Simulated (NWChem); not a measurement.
```tsv
	SMILES	formula	geometry optimised at
A	[SeH][TeH]	H2TeSe	PBE0/def2-SVP
B	[SH][Ba][Cl]	BaHSCl	PBE0/def2-SVP
C	[Mg]([F])[SeH]	MgHSeF	PBE0/def2-SVP
D	[GaH]([F])[NH2]	GaNH3F	B3LYP/6-31G* (spherical d)
```

Rank by vertical ionisation energy (ΔSCF), lowest first, as NWChem gives it at PBE/def2-SVPD; def2 core potentials past Kr. Flexible species stand in one conformer each, which need not be the lowest.

B (8.24 eV), A (8.70 eV), C (9.44 eV), D (10.22 eV)
